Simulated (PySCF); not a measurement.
**A single-point calculation**

[Pb(NCS)2]3+ (doublet). PySCF 2.14.0, UKS PBE0, Pb def2-SVP with ECP60, N def2-SVP, C def2-SVP, S def2-SVP; non-relativistic Hamiltonian with scalar-relativistic core potentials where named; density fitting; no spin-orbit coupling. Purpose: one electron removed, vertical, doublet.

```python
mol = gto.M(atom='''
Pb     0.00000     0.00000    -2.20753
N      0.69952    -0.00000     0.06515
C      1.48461    -0.00000     1.05568
S      2.50979    -0.00000     2.18332
N     -0.69952     0.00000     0.06515
C     -1.48461     0.00000     1.05568
S     -2.50979     0.00000     2.18332''',
    basis={'Pb': 'def2-SVP', 'N': 'def2-SVP', 'C': 'def2-SVP', 'S': 'def2-SVP'},
    ecp={'Pb': 'def2-SVP'},
    charge=3, spin=1)
mf = dft.UKS(mol, xc='PBE0')
mf.grids.atom_grid = (50, 194)
mf = mf.density_fit()  # fitting sets: Pb def2-universal-JKFIT, N def2-universal-JKFIT, C def2-universal-JKFIT, S def2-universal-JKFIT
mf.conv_tol = 1e-08; mf.max_cycle = 55
mf.kernel(dm0)  # dm0: converged density of the relaxed state
```

Run from Python with OMP_NUM_THREADS=2; the lines above give its settings. Where DIIS fails, smearing, a level shift and second-order steps follow.
It took 5.6 s on 2 threads of Arm Neoverse V1, with other jobs on the host, from an already converged density.

Where do the frontier levels lie, over both spins?

HOMO -21.67 eV, LUMO -19.02 eV. 

What are the Mulliken charges and spins?


```csv
atom,charge (e),spin (e)
Pb1,1.665,-0.026
N2,-0.157,0.266
C3,0.150,-0.194
S4,0.674,0.441
N5,-0.157,0.266
C6,0.150,-0.194
S7,0.674,0.441
```

How does its energy compare with the relaxed singlet of charge +2 in vacuum?

It lies 17.266 eV higher.

Open shells may have lower solutions than the one found.
